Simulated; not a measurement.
The numbers below are computed, except where a source is named.
Cm4+, configuration [Xe] 4f14 5d10 5f6 6s1 6p6 6d1 (not the ground configuration).

Level of theory: scalar-relativistic Kohn-Sham, r2SCAN, spin-polarised, spherical densities, finite nucleus; open shells are filled with parallel spins first (spin-orbit coupling, left out, can overturn this in heavy ions); meta-GGA in the generalised Kohn-Sham scheme; Fermi nuclear charge, rms radius 5.8153 fm (a radial shooting solver on a logarithmic mesh with Libxc functionals).

Energy parts (eV):
total: -848947.10
kinetic: 1015947.81
electron-nucleus: -2160635.61
Hartree: 309585.11
exchange-correlation: -13844.41

Orbitals (lengths in bohr, moments of r in powers of bohr; <r^-3> diverges for s and p1/2; r(90%) holds 90 % of the orbital's charge):
1s up: occ. 1; eigenvalue (eV) -128889.1; <r^2> 0.0002317; <1/r> 132.6; r(90%) 0.0238
1s down: occ. 1; eigenvalue (eV) -128889.0; <r^2> 0.0002317; <1/r> 132.6; r(90%) 0.0238
2s up: occ. 1; eigenvalue (eV) -24578.76; <r^2> 0.003440; <1/r> 31.31; r(90%) 0.0841
2s down: occ. 1; eigenvalue (eV) -24578.68; <r^2> 0.003440; <1/r> 31.31; r(90%) 0.0841
2p up: occ. 3; eigenvalue (eV) -20118.35; <r^2> 0.003149; <r^-3> 57080; <1/r> 25.51; r(90%) 0.0830
2p down: occ. 3; eigenvalue (eV) -20118.27; <r^2> 0.003149; <r^-3> 57080; <1/r> 25.51; r(90%) 0.0830
3s up: occ. 1; eigenvalue (eV) -6344.128; <r^2> 0.02202; <1/r> 11.51; r(90%) 0.204
3s down: occ. 1; eigenvalue (eV) -6342.924; <r^2> 0.02202; <1/r> 11.51; r(90%) 0.204
3p up: occ. 3; eigenvalue (eV) -5114.437; <r^2> 0.02403; <r^-3> 14110; <1/r> 9.888; r(90%) 0.215
3p down: occ. 3; eigenvalue (eV) -5113.169; <r^2> 0.02403; <r^-3> 14110; <1/r> 9.889; r(90%) 0.215
3d up: occ. 5; eigenvalue (eV) -4111.798; <r^2> 0.02011; <r^-3> 1501; <1/r> 9.115; r(90%) 0.203
3d down: occ. 5; eigenvalue (eV) -4110.799; <r^2> 0.02011; <r^-3> 1501; <1/r> 9.116; r(90%) 0.203
4s up: occ. 1; eigenvalue (eV) -1702.107; <r^2> 0.1006; <1/r> 5.030; r(90%) 0.427
4s down: occ. 1; eigenvalue (eV) -1701.425; <r^2> 0.1007; <1/r> 5.028; r(90%) 0.427
4p up: occ. 3; eigenvalue (eV) -1299.678; <r^2> 0.1186; <r^-3> 3798; <1/r> 4.383; r(90%) 0.466
4p down: occ. 3; eigenvalue (eV) -1299.190; <r^2> 0.1187; <r^-3> 3794; <1/r> 4.381; r(90%) 0.466
4d up: occ. 5; eigenvalue (eV) -916.3087; <r^2> 0.1289; <r^-3> 372.0; <1/r> 3.955; r(90%) 0.494
4d down: occ. 5; eigenvalue (eV) -915.7054; <r^2> 0.1289; <r^-3> 371.7; <1/r> 3.954; r(90%) 0.494
4f up: occ. 7; eigenvalue (eV) -519.8034; <r^2> 0.1251; <r^-3> 84.46; <1/r> 3.612; r(90%) 0.505
4f down: occ. 7; eigenvalue (eV) -518.6882; <r^2> 0.1249; <r^-3> 84.43; <1/r> 3.612; r(90%) 0.504
5s up: occ. 1; eigenvalue (eV) -425.3684; <r^2> 0.4239; <1/r> 2.285; r(90%) 0.868
5s down: occ. 1; eigenvalue (eV) -421.8045; <r^2> 0.4204; <1/r> 2.297; r(90%) 0.864
5p up: occ. 3; eigenvalue (eV) -299.2532; <r^2> 0.5397; <r^-3> 926.9; <1/r> 1.964; r(90%) 0.985
5p down: occ. 3; eigenvalue (eV) -294.4446; <r^2> 0.5339; <r^-3> 942.6; <1/r> 1.978; r(90%) 0.979
5d up: occ. 5; eigenvalue (eV) -170.7182; <r^2> 0.7308; <r^-3> 76.38; <1/r> 1.651; r(90%) 1.16
5d down: occ. 5; eigenvalue (eV) -164.7374; <r^2> 0.7222; <r^-3> 78.06; <1/r> 1.665; r(90%) 1.16
5f up: occ. 6; eigenvalue (eV) -52.0812; <r^2> 1.477; <r^-3> 9.690; <1/r> 1.165; r(90%) 1.73
5f down: occ. 0; eigenvalue (eV) -45.6230; <r^2> 1.537; <r^-3> 9.648; <1/r> 1.157; r(90%) 1.78
6s up: occ. 1; eigenvalue (eV) -101.4619; <r^2> 1.917; <1/r> 1.013; r(90%) 1.85
6s down: occ. 0; eigenvalue (eV) -95.0825; <r^2> 1.990; <1/r> 0.9911; r(90%) 1.89
6p up: occ. 3; eigenvalue (eV) -68.3869; <r^2> 2.754; <r^-3> 175.7; <1/r> 0.8259; r(90%) 2.23
6p down: occ. 3; eigenvalue (eV) -63.6898; <r^2> 2.891; <r^-3> 159.9; <1/r> 0.7991; r(90%) 2.29
6d up: occ. 1; eigenvalue (eV) -36.6673; <r^2> 4.994; <r^-3> 10.33; <1/r> 0.6047; r(90%) 3.05
6d down: occ. 0; eigenvalue (eV) -33.4005; <r^2> 5.210; <r^-3> 9.515; <1/r> 0.5892; r(90%) 3.13
6f up: occ. 0; eigenvalue (eV) -15.8531; <r^2> 16.57; <r^-3> 0.7471; <1/r> 0.3263; r(90%) 5.58
7s up: occ. 0; eigenvalue (eV) -33.1912; <r^2> 8.683; <1/r> 0.4600; r(90%) 3.92
7s down: occ. 0; eigenvalue (eV) -30.2245; <r^2> 9.186; <1/r> 0.4567; r(90%) 4.07
7p up: occ. 0; eigenvalue (eV) -24.6854; <r^2> 12.97; <r^-3> 37.31; <1/r> 0.3711; r(90%) 4.78

The highest occupied level is 6d up at -36.667 eV. The configuration is held as typed, so some empty levels lie below it. Summed over all electrons, <r^2> = 48.40 bohr^2, which gives a Langevin (diamagnetic) susceptibility term of -38.3 x 10^-6 cm^3/mol.

Cost: the calculation behind this took 0.31 s of wall time on one thread (processor not recorded).
